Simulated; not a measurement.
Reaction (isomerisation): `CO[SiH2]CCl` → `OC(Cl)C[SiH3]`

Gas-phase electronic energies from the program, PBE0-D4/def2-TZVP geometries. CCSD(T)/CBS adds triple-zeta CCSD(T) − MP2 to the extrapolated MP2 energy (def2 sets, frozen cores). Functionals use def2-TZVPP. One conformer a species, not always the lowest.

```json
{"level": "BHLYP-D4", "ΔE (kJ/mol)": "101.0"}
{"level": "HF/def2-TZVPP", "ΔE (kJ/mol)": "110.4"}
{"level": "MP2/def2-QZVPP", "ΔE (kJ/mol)": "90.9"}
{"level": "SCS-MP2/def2-QZVPP", "ΔE (kJ/mol)": "96.1"}
```

(1) What does CCSD(T)/CBS give? (Estimate.)

Largest T1 diagnostic among the species: 0.011.

## Answers

(1) The program gave: +90.1 kJ/mol. The listed levels differ from it by 10.9, 20.3, 0.8, 6.0 kJ/mol.

From r2SCAN to r2SCAN0 (25 % exact exchange), in def2-TZVPP and without D4, ΔE moves by +3.3 kJ/mol. In def2-TZVPP, CCSD(T) changes the Hartree–Fock value by −21.9 kJ/mol (the triples alone add −4.3 kJ/mol) and MP2 changes it by −21.0 kJ/mol.

CCSD(T)/CBS has its own doubt, a few kJ/mol and more with outer-core shells, so smaller differences from it don't rank the levels.

Wall times of runs on species here (12 atoms): PBE0-D4/def2-TZVPP single point (2 runs), 3.3 to 4.1 s each; CCSD(T)/def2-TZVPP single point (2 runs), 3.3 to 4.4 min each. They ran on 4 threads of Arm Neoverse V1 or Arm Neoverse V2. The hosts were shared with other jobs. The program was a development build.
